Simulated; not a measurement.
Polarisability of the dubnium ion Db+, [Rn] 5f14 6d2 7s2, at imaginary frequency. Calculated with a radial shooting solver on a logarithmic mesh with Libxc functionals: scalar-relativistic Kohn-Sham, LDA (Slater exchange, VWN5 correlation), spin-polarised, spherical densities, finite nucleus; open shells are filled with parallel spins first (spin-orbit coupling, left out, can overturn this in heavy ions); Fermi nuclear charge, rms radius 5.96 fm (estimated from 0.836 A^(1/3) + 0.57 fm). Response by self-consistent Sternheimer equations with the Hartree and adiabatic LDA kernel, the relativistic mass of each level held fixed and spin-orbit coupling left out.

w (hartree)  alpha1(iw) (bohr^3)
0.00266                    39.36
0.0143                     39.27
0.0360                     38.76
0.0697                     37.26
0.118                      34.08
0.186                      28.99
0.280                      22.68
0.413                      16.42
0.605                      11.22
0.892                      7.360
1.35                       4.631
2.12                       2.719
3.59                       1.402
6.94                      0.5567
17.5                      0.1265

Static values: alpha1 = 39.36 bohr^3 (5.833 angstrom^3; uncoupled 73.29). C6 = 420.7, triple-dipole C9 = 11310 atomic units. One-pole (London) frequency 4 C6 / (3 alpha1^2) = 0.362 hartree, against 0.418 for minus the highest occupied eigenvalue.

Time and hardware: the run behind this took 3 s (wall time) on one thread (processor not recorded).
